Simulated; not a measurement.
Question: Coulomb parameter of the 5f shell of the neptunium ion Np2+ in the model configuration [Rn] 5f3.5 6d1.5, as a second difference U = [E(n + 1) + E(n - 1) - 2 E(n)] / (1)^2 with all orbitals relaxed. "Bare": the charge of the atom changes with n. "Screened": the 6d shell takes up the change at fixed total charge, which measures U(5f,5f) + U(6d,6d) - 2 U(5f,6d). All-electron calculation, scalar-relativistic Kohn-Sham, PBE, spin-unpolarised, spherical densities, point nucleus. Program: a radial shooting solver on a logarithmic mesh with Libxc functionals. Estimate both.

Answer: U(bare) = 12.555 eV, U(screened by 6d) = 2.265 eV, against the Slater integral F0(5f,5f) = 18.470 eV with frozen orbitals.

Cost: 5 timed runs behind this took 0.19 to 0.2 s of wall time each (median 0.2 s), on one thread of Arm Neoverse V2. The hosts were shared with other jobs.
